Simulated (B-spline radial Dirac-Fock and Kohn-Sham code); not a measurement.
Auger decay of the N7 hole in At³⁺

System: astatine as At³⁺, [Xe] 4f14 5d10 6s2 6p2.

The run's input, task.json:

```json
{"items": [{
  "Z": 85,
  "q": 3,
  "cfg": [[1, 0, 2], [2, 0, 2], [2, 1, 6], [3, 0, 2], [3, 1, 6], [3, 2, 10], [4, 0, 2], [4, 1, 6], [4, 2, 10], [4, 3, 14], [5, 0, 2], [5, 1, 6], [5, 2, 10], [6, 0, 2], [6, 1, 2]],
  "A": 210,
  "rrms": 5.5391,
  "do": ["binding", "quiet", "decay"],
  "holes": ["K", "L1", "L2", "L3", "M1", "M2", "M3", "M4", "M5", "N1", "N2", "N3", "N4", "N5", "N6", "N7"]
}]}
```

Run with: `python xray_run.py task.json out`

Method: a relativistic independent-particle model: LDA orbitals of the hole state, radiative multipoles to third order, Auger rates from the Coulomb interaction with a continuum orbital, Dirac-Fock energies. Computed with a B-spline atomic structure program. Kinetic energies are configuration averages from the vacuum level; the two-hole energies are estimated from single-hole states.

| transition | kinetic energy (eV) | width (meV) | share (%) |
| --- | --- | --- | --- |
| N7-O3P1 | 17.65 | 5.26 | 5.5 |
| N7-O3P2 | 30.80 | 0.633 | 0.7 |
| N7-O3P3 | 35.51 | 2.21 | 2.3 |
| N7-O4O4 | 62.48 | 2.23 | 2.3 |
| N7-O4O5 | 66.34 | 33.8 | 35.5 |
| N7-O5O5 | 70.60 | 41.6 | 43.7 |
| N7-O5P1 | 98.81 | 2.67 | 2.8 |
| N7-O5P2 | 111.8 | 0.851 | 0.9 |
| N7-O4P3 | 112.5 | 1.34 | 1.4 |
| N7-O5P3 | 116.5 | 3.32 | 3.5 |

The listed channels hold 99 % of the non-radiative rate. Summed by principal shells, of 0.0953 eV in all: NOO 81.5 %, NOP 18.4 %.
